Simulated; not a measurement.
The numbers below are computed, except where a source is named.
Task: The mean radii <r> (bohr) of the occupied orbitals of an atom or ion are listed with their occupations. Code: a radial shooting solver on a logarithmic mesh with Libxc functionals. Model: Dirac Kohn-Sham, PBEsol, spin-unpolarised, spherical densities, finite nucleus; Fermi nuclear charge, rms radius of each element as measured or else 0.836 A^(1/3) + 0.57 fm.

| orbital | occ. | <r> |
|---|---|---|
| 1s1/2 | 2 | 0.01281 |
| 2s1/2 | 2 | 0.05290 |
| 2p1/2 | 2 | 0.04254 |
| 2p3/2 | 4 | 0.05332 |
| 3s1/2 | 2 | 0.1378 |
| 3p1/2 | 2 | 0.1290 |
| 3p3/2 | 4 | 0.1483 |
| 3d3/2 | 4 | 0.1275 |
| 3d5/2 | 6 | 0.1331 |
| 4s1/2 | 2 | 0.2966 |
| 4p1/2 | 2 | 0.2937 |
| 4p3/2 | 4 | 0.3298 |
| 4d3/2 | 4 | 0.3233 |
| 4d5/2 | 6 | 0.3336 |
| 4f5/2 | 6 | 0.3149 |
| 4f7/2 | 8 | 0.3197 |
| 5s1/2 | 2 | 0.5721 |
| 5p1/2 | 1 | 0.5825 |
| 5p3/2 | 2 | 0.6363 |

Name the element and its charge. Open shells, if any, are shared by 2j + 1.

Result: Z = 96, curium, charge +31: Cm31+ in [Kr] 4d10 4f14 5s2 5p3. The 1s radius gives Z: for a bare nucleus <r> = (2 gamma + 1)/(2Z) with gamma = sqrt(1 - (Z/c)^2), 0.01264 bohr for Z = 96, and screening makes it slightly larger (0.01281 here). The occupations add up to 65, and the charge is Z minus that.

Time and hardware: the calculation behind this took 0.17 s of wall time on one thread (processor not recorded).
